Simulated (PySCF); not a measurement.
In(OMe2)H3, C2H9InO.
SMILES: `[H][In]([H])([H])<-[O](C)C`

The closed-shell ground state was solved at several levels (PySCF, density fitting, gas phase). Geometry: PBE0-D3(BJ)/def2-SVP; no solvent, vibrations or thermal averaging. Atoms past krypton carry effective core potentials; spin–orbit coupling is left out.

| level | basis functions | total energy (Eh) | HOMO (eV) | LUMO (eV) | gap (eV) | dipole (D) |
| --- | --- | --- | --- | --- | --- | --- |
| CAM-B3LYP/def2-SVPD | 167 | -346.7250 | -8.75 | 0.46 | 9.21 | 3.90 |
| PBE0/pcSseg-1 (def2-TZVP on In) | 146 | -346.7301 | -7.37 | -0.33 | 7.04 | 3.93 |

Estimate the row for KT2/pcSseg-1 (def2-TZVP on In), a basis of 146 functions; the other rows only guide the guess.

Total energy -350.4932 Eh, HOMO -6.25 eV, LUMO -1.24 eV, gap 5.01 eV, dipole 3.83 D.

Over all these levels, which gives the widest orbital gap and which the narrowest?

CAM-B3LYP/def2-SVPD (range-separated hybrid) has the widest, 9.21 eV, and KT2/pcSseg-1 (def2-TZVP on In) (GGA) the narrowest, 5.01 eV. Functional and basis both differ between the two, so the spread mixes both effects.

How far do the dipole and the HOMO energy spread over the levels?

The dipole runs from 3.83 to 3.93 D (mean 3.88 D) and the HOMO from -8.75 to -6.25 eV.

Wall time of the runs with 13 atoms in the input: PBE0/pcSseg-1 In:def2-TZVP NMR shielding, 9 s; KT2/pcSseg-1 In:def2-TZVP NMR shielding, 14 s; TDDFT CAM-B3LYP/def2-SVPD, 40 s. They ran on one thread (processor not recorded). This isn't a like-for-like benchmark.
